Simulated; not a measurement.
Consider the hydrogenolysis of the Al–N bond: `[CH3][Al]([NH2])[SiH2]F` + H₂ → `[CH3][AlH][SiH2]F` + NH₃.

Isolated molecules relaxed with PBE0-D4/def2-TZVP; ΔE leaves out vibrations. CCSD(T)/CBS is the MP2 limit (def2-TZVPP, def2-QZVPP) plus CCSD(T) − MP2 in def2-TZVPP, frozen cores. This one scheme is used for every species. Functionals use def2-TZVPP. B3LYP here is the variant with VWN-RPA as its local correlation; programs differ in this. Each species was taken in one conformer, which may not be the lowest.

```
             level  ΔE (kcal/mol)  difference from CCSD(T)/CBS
            PBE-D4           19.3                         -0.6
         r2SCAN-D4           20.8                          0.9
           PBE0-D4           18.5                         -1.4
          B3LYP-D4           20.0                          0.1
           ωB97X-V           18.9                         -1.0
               PBE           18.3                         -1.6
            r2SCAN           20.5                          0.6
              PBE0           17.6                         -2.3
             B3LYP           18.4                         -1.5
   CCSD/def2-TZVPP           18.6                         -1.3
CCSD(T)/def2-TZVPP           19.6                         -0.3
     HF/def2-QZVPP           15.3                         -4.6
    MP2/def2-QZVPP           21.6                          1.7
SCS-MP2/def2-QZVPP           20.3                          0.4
      HF/CBS(def2)           15.3                         -4.6
    CCSD/CBS(def2)           19.0                         -0.9
       CCSD(T)/CBS           19.9                            0
```

Largest T1 diagnostic among the species: 0.012.

The D4 term adds +1.6 kcal/mol with B3LYP and +0.9 kcal/mol with PBE0; it sums over pairs of atoms, weighted by their polarisabilities, and B3LYP, whose exchange is more repulsive, gets the larger term. From PBE to PBE0 (25 % exact exchange), in def2-TZVPP and without D4, ΔE moves by −0.7 kcal/mol. In def2-TZVPP, CCSD(T) changes the Hartree–Fock value by +4.4 kcal/mol (the triples alone add +0.9 kcal/mol) and MP2 changes it by +6.1 kcal/mol.

CCSD(T)/CBS has its own doubt, a few kJ/mol and more with outer-core shells, so smaller differences from it don't rank the levels.

Wall-clock times of runs on species here (2 to 12 atoms): PBE0-D4/def2-TZVPP single point (4 runs), 0.05 to 3.9 s each on 2 to 4 threads; B3LYP-D4/def2-TZVPP single point (4 runs), 0.1 to 6 s each on 2 to 4 threads; CCSD(T)/def2-QZVPP single point (2 runs), 0.15 to 10 s each on 2 threads; wB97X-V/def2-TZVPP single point (4 runs), 0.15 to 11 s each on 2 to 4 threads; PBE0-D4/def2-TZVP relaxation (4 runs), 0.15 to 66 s each on 2 to 4 threads; CCSD(T)/def2-TZVPP single point (4 runs), 0.1 s to 2.8 min each on 2 to 4 threads. They ran on AMD EPYC 7R13 or Arm Neoverse V2 (where recorded). Some hosts were shared with other jobs. The program was a development build.
